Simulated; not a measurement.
Input:
A basis named .json is the Basis Set Exchange file of that set.

Input:
```yaml
crystal:
  periodic: [false, false, false]
  atoms:
    - {symbol: Sb, position_ang: [-0.00000000, -0.00000000, -1.29665455]}
    - {symbol: Sb, position_ang: [0.00000000, 0.00000000, 1.29665455]}
basis:
  gaussian:
    orbitals: def2-QZVPP.json
hamiltonian:
  xc: pbe
total_charge: -1
magnetization: {spin_polarized: true, initial_magnetization: 1}
correlation: {method: rpa, electrons: outside_noble_gas}
```

Question: What final total energy does it print?

Answer: -478.98174 Eh (RPA@PBE/def2-QZVPP). The basis has 164 functions.
